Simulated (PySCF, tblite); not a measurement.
Compound: C6H8OS2Si.
Atom-mapped SMILES: `[O:1]=[CH:2][CH2:3][S:4][SiH2:5][c:6]1[cH:7][cH:8][cH:9][s:10]1` (hydrogens: H11 on C2; H12, H13 on C3; H14, H15 on Si5; H16 on C7; H17 on C8; H18 on C9)

Cartesian coordinates in Å at the GFN2-xTB level; atoms count from 1:
```
atom  x, y, z in Å
O1    -3.327   -1.409   -0.311
C2    -3.485   -0.312    0.159
C3    -3.019    0.944   -0.488
S4    -1.331    1.070    0.205
Si5   -0.450   -0.668   -0.748
C6     1.378   -0.366   -0.577
C7     2.063    0.653    0.020
C8     3.464    0.509   -0.052
C9     3.834   -0.623   -0.706
S10    2.478   -1.531   -1.242
H11   -3.906   -0.170    1.170
H12   -3.563    1.829   -0.172
H13   -2.957    0.871   -1.572
H14   -0.854   -1.873   -0.036
H15   -0.882   -0.630   -2.143
H16    1.565    1.480    0.495
H17    4.161    1.215    0.363
H18    4.823   -0.983   -0.909
```

Method: PBE0/pcSseg-1 in PySCF (dipole) on a GFN2-xTB geometry, gas phase.

Masses are those of the commonest isotopes; rigid-rotor values at the optimised geometry. The values belong to one conformer with, in the numbering `[O:1]=[CH:2][CH2:3][S:4][SiH2:5][c:6]1[cH:7][cH:8][cH:9][s:10]1`, O1–C2–C3–S4 -89°, C2–C3–S4–Si5 67°, C3–S4–Si5–C6 163°, S4–Si5–C6–C7 2°.

Problem. Give the principal moments of inertia and the rotational constants in cm⁻¹.

Solution. Ia = 218.39, Ib = 1205.96, Ic = 1384.43 u·Å²; 505379 MHz·u·Å²/I gives 2314, 419.1 and 365.0 MHz, that is A = 0.07719, B = 0.01398, C = 0.01218 cm⁻¹.

Problem. Classify the top.

Solution. A near-prolate asymmetric top; Ray's κ = -0.945.

Problem. Is it planar, by Δ = Ic − Ia − Ib?

Solution. Not planar: Δ = Ic − Ia − Ib = -39.92 u·Å². For a rigid frame Δ = −2 Σ m c², so Σ m c² = 19.96 u·Å² lies off the ab plane: 8.12 from hydrogen and 11.83 from heavier atoms. The atom farthest from that plane is 1.63 Å away.

Problem. Where do the levels up to J = 5 lie, in MHz?

Solution. Above 0(0,0):
J = 1: 1(0,1) 784, 1(1,1) 2679, 1(1,0) 2733
J = 2: 2(0,2) 2351, 2(1,2) 4193, 2(1,1) 4355, 2(2,1) 10041, 2(2,0) 10042
J = 3: 3(0,3) 4699, 3(1,3) 6464, 3(1,2) 6788, 3(2,2) 12393, 3(2,1) 12399, 3(3,1) 22004, 3(3,0) 22004
J = 4: 4(0,4) 7824, 4(1,4) 9490, 4(1,3) 10030, 4(2,3) 15529, 4(2,2) 15546, 4(3,2) 25143, 4(3,1) 25143, 4(4,1) 38595, 4(4,0) 38595
J = 5: 5(0,5) 11722, 5(1,5) 13271, 5(1,4) 14081, 5(2,4) 19447, 5(2,3) 19486, 5(3,3) 29067, 5(3,2) 29068, 5(4,2) 42519, 5(4,1) 42519, 5(5,1) 59815, 5(5,0) 59815
Those of J = 1 are B + C, A + C and A + B.

Problem. Predict some low-J microwave lines.

Solution. The dipole components are |μa| = 0.07 D, |μb| = 1.75 D, |μc| = 0.70 D. Intensities carry the squares of the components, which stand as 0.00 : 1.00 : 0.16 (a : b : c). Some lines, for components of 0.1 D or more:

```
type  branch         J(Ka,Kc)   MHz  lower level (cm⁻¹)
   c       Q  2(1,2) ← 2(0,2)  1842               0.078
   c       Q  1(1,1) ← 1(0,1)  1895               0.026
   b       Q  1(1,0) ← 1(0,1)  1949               0.026
   c       R  1(1,0) ← 0(0,0)  2733               0.000
   b       R  2(1,2) ← 1(0,1)  3409               0.026
   c       R  2(1,1) ← 1(0,1)  3571               0.026
   c       Q  2(2,1) ← 2(1,1)  5685               0.145
   b       Q  2(2,1) ← 2(1,2)  5847               0.140
   b       R  2(2,1) ← 1(1,0)  7307               0.091
   c       R  2(2,0) ← 1(1,0)  7309               0.091
   b       R  2(2,0) ← 1(1,1)  7363               0.089
```

Problem. Estimate the classical rotational partition function at 50 K, 100 K and 200 K.

Solution. Point group C1, symmetry number σ = 1; q = (√π/σ)·√((kT/h)³/(ABC)), k/h = 20836.6 MHz/K: 100000 at 50 K, 283000 at 100 K, 801000 at 200 K.

Its GFN2-xTB frequencies are all real (lowest 25 cm⁻¹). These are rigid-rotor constants of the computed structure; measured ground-state constants (B0) also hold zero-point vibration.

Time: 59 s; peak memory 1.1 GiB. Hardware: one thread, Arm Neoverse V1 (aarch64) (shared host). This is the PBE0/pcSseg-1 job that gave the dipole, with the shieldings it also computed.
